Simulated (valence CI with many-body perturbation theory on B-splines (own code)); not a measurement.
Results of a calculation; reference values are marked as such.
## Hyperfine factors and g values of Hs LXXVI

Level of theory: configuration interaction combined with many-body perturbation theory (CI+MBPT): five valence electrons over a frozen Dirac-Fock core [Ar] 3d10, a basis of 9 s, 9 p, 8 d, 6 f, 3 g, 1 h functions for each j, with the one-electron correlation potential Σ1 (screened to all orders), the two-electron term Σ2, the three-electron term Σ3, Breit, model QED; selected single and double excitations, second order for the rest (own B-spline code, finite nucleus).

The last digits are not significant, and no measured levels were compared; by estimate large intervals hold to a few tenths of a per cent, small ones and those within an open d or f shell to about a per cent. Among the levels kept, up to 560 cm⁻¹ of a level comes from second order outside the variational space, and about a tenth of that is noise between levels of different J, which matters for small intervals.

A/g_I is the dipole constant over the nuclear g factor μ/I (μ in nuclear magnetons, uniformly magnetised nucleus), B/Q the quadrupole constant per barn. Both hold the static response of the core; the bare values leave it out. Large factors of s and p1/2 electrons are usually good to 5 to 10 %; those of open d and f shells near neutrality can be off by tens of per cent, and small factors of p3/2, d and f electrons come from cancelling terms and can be off by a factor of two or in sign, in half-filled shells by more. B is blank for J = 1/2, where it vanishes, and for nearly pure S terms. Energies count from the lowest level.

Levels are named by their leading jj configuration (3d3/2^4 stands for four electrons in 3d with j = 3/2), which in mixed levels can hold well under half, so a name can repeat and another be missing. Letters in brackets count levels of one name in rising energy.

| Level | E (eV) | g | A/g_I (MHz) | A/g_I bare | B/Q (MHz/b) | B/Q bare |
| --- | --- | --- | --- | --- | --- | --- |
| (4s^2 4p1/2^2 4p3/2) J=3/2 | 0.0 | 1.327 | 257000 | 247000 | 596000 | 583000 |
| (4s^2 4p1/2^2 4d3/2) J=3/2 | 282.6 | 0.782 | 138000 | 139000 | 113000 | 112000 |
| (4s^2 4p1/2^2 4d5/2) J=5/2 | 437.9 | 1.190 | 49700 | 50400 | 89100 | 87300 |
| (4s^2 4p1/2^2 4f5/2) J=5/2 | 739.3 | 0.860 | 90600 | 92400 | 11100 | 7990 |
| (4s^2 4p1/2 4p3/2^2) J=3/2 | 754.1 | 1.455 | -999000 | -981000 | 22700 | 22200 |
| (4s^2 4p1/2 4p3/2^2) J=5/2 | 763.7 | 1.170 | 1450000 | 1420000 | 5380 | 5180 |
| (4s^2 4p1/2 4p3/2^2) J=1/2 | 774.5 | 0.646 | 6550000 | 6400000 |  |  |
| (4s^2 4p1/2^2 4f7/2) J=7/2 | 789.9 | 1.132 | 15700 | 17400 | 10100 | 4250 |
| (4s 4p1/2^2 4p3/2^2) J=5/2 | 955.5 | 1.455 | 3320000 | 3240000 | 65000 | 63600 |
| (4s 4p1/2^2 4p3/2^2) J=1/2 | 981.6 | 2.003 | 1.53e+07 | 1.49e+07 |  |  |
| (4s 4p1/2^2 4p3/2^2) J=3/2 | 983.2 | 1.177 | -2660000 | -2600000 | -42000 | -41100 |
| (4s^2 4p1/2 4p3/2 4d3/2) J=5/2 [a] | 1034.3 | 0.958 | 1140000 | 1110000 | -52000 | -50300 |
| (4s^2 4p1/2 4p3/2 4d3/2) J=3/2 [a] | 1036.1 | 0.886 | 1090000 | 1060000 | -353000 | -345000 |
| (4s^2 4p1/2 4p3/2 4d3/2) J=1/2 [a] | 1036.2 | 0.191 | 2830000 | 2770000 |  |  |
| (4s^2 4p1/2 4p3/2 4d3/2) J=7/2 | 1043.6 | 1.006 | 1100000 | 1080000 | 697000 | 683000 |
| (4s^2 4p1/2 4p3/2 4d3/2) J=5/2 [b] | 1069.3 | 1.136 | -334000 | -327000 | 643000 | 630000 |
| (4s^2 4p1/2 4p3/2 4d3/2) J=3/2 [b] | 1073.7 | 1.183 | -48400 | -49300 | 49700 | 48000 |
| (4s^2 4p1/2 4p3/2 4d3/2) J=1/2 [b] | 1074.8 | 1.669 | 2350000 | 2290000 |  |  |
| (4s^2 4p1/2 4p3/2 4d5/2) J=7/2 [a] | 1176.1 | 1.303 | -586000 | -572000 | 646000 | 631000 |
| (4s^2 4p1/2 4p3/2 4d5/2) J=9/2 | 1186.0 | 1.175 | 841000 | 822000 | 679000 | 664000 |
| (4s^2 4p1/2 4p3/2 4d5/2) J=3/2 [a] | 1188.5 | 1.318 | -1210000 | -1180000 | -242000 | -236000 |
| (4s^2 4p1/2 4p3/2 4d5/2) J=5/2 [a] | 1191.8 | 1.101 | 1280000 | 1250000 | -433000 | -424000 |
| (4s^2 4p1/2 4p3/2 4d5/2) J=5/2 [b] | 1206.7 | 1.295 | -679000 | -663000 | -18100 | -17500 |
| (4s^2 4p1/2 4p3/2 4d5/2) J=7/2 [b] | 1210.1 | 1.134 | 1030000 | 1000000 | -58000 | -56500 |
| (4s^2 4p1/2 4p3/2 4d5/2) J=3/2 [b] | 1214.5 | 0.936 | 2090000 | 2040000 | 59900 | 58700 |
| (4s^2 4p1/2 4p3/2 4d5/2) J=1/2 | 1216.4 | 1.217 | -2180000 | -2120000 |  |  |
| (4s 4p1/2^2 4p3/2 4d3/2) J=5/2 [a] | 1234.8 | 1.235 | 2520000 | 2460000 | 204000 | 200000 |
| (4s 4p1/2^2 4p3/2 4d3/2) J=3/2 [a] | 1235.6 | 1.237 | 1150000 | 1120000 | 12500 | 11500 |
| (4s 4p1/2^2 4p3/2 4d3/2) J=1/2 [a] | 1236.4 | 2.269 | 8170000 | 7970000 |  |  |
| (4s 4p1/2^2 4p3/2 4d3/2) J=7/2 | 1244.3 | 1.210 | 2420000 | 2360000 | 688000 | 675000 |
| (4s 4p1/2^2 4p3/2 4d3/2) J=3/2 [b] | 1259.9 | 1.005 | 1300000 | 1270000 | -317000 | -310000 |
| (4s 4p1/2^2 4p3/2 4d3/2) J=5/2 [b] | 1267.2 | 0.924 | -1180000 | -1150000 | 404000 | 397000 |
| (4s 4p1/2^2 4p3/2 4d3/2) J=1/2 [b] | 1268.7 | 0.540 | 2630000 | 2580000 |  |  |
| (4s^2 4p1/2 4d3/2^2) J=5/2 | 1323.7 | 0.758 | 1350000 | 1320000 | 35100 | 34400 |
| (4s^2 4p1/2 4d3/2^2) J=1/2 | 1355.7 | 0.641 | 6520000 | 6370000 |  |  |
| (4s^2 4p1/2 4d3/2^2) J=3/2 | 1363.3 | 0.805 | -1150000 | -1120000 | -15100 | -14800 |
| (4s 4p1/2^2 4p3/2 4d5/2) J=9/2 | 1374.0 | 1.327 | 1860000 | 1820000 | 681000 | 666000 |
| (4s 4p1/2^2 4p3/2 4d5/2) J=5/2 [a] | 1390.7 | 1.360 | 3000000 | 2930000 | -346000 | -338000 |
| (4s 4p1/2^2 4p3/2 4d5/2) J=7/2 [a] | 1398.5 | 1.256 | 838000 | 817000 | 369000 | 361000 |
| (4s 4p1/2^2 4p3/2 4d5/2) J=3/2 [a] | 1401.3 | 1.110 | -1950000 | -1900000 | -340000 | -333000 |

The calculation behind this needed 4.3 min of wall time on one thread of Arm Neoverse V1. The host was shared with other jobs, which can slow a run.
